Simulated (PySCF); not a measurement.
Ga, charge -1, septet (a higher spin typed on purpose: for a closed-shell molecule this is an excited state) (in this run its highest filled SCF level lies above zero, so its values depend strongly on the basis, on diffuse functions most of all); HF/cc-pVTZ (PySCF).

Here is a job for PySCF.
```python
from pyscf import gto, scf

mol = gto.M(
    atom='''
Ga    0.000000    0.000000    0.000000
''',
    basis='cc-pvtz',
    charge=-1,
    spin=6,
    verbose=3,
)

mf = scf.UHF(mol)
mf.kernel()
```

Output, abridged:

```
converged SCF energy = -1922.3489044034  <S^2> = 12.000946  2S+1 = 7.0002703
```
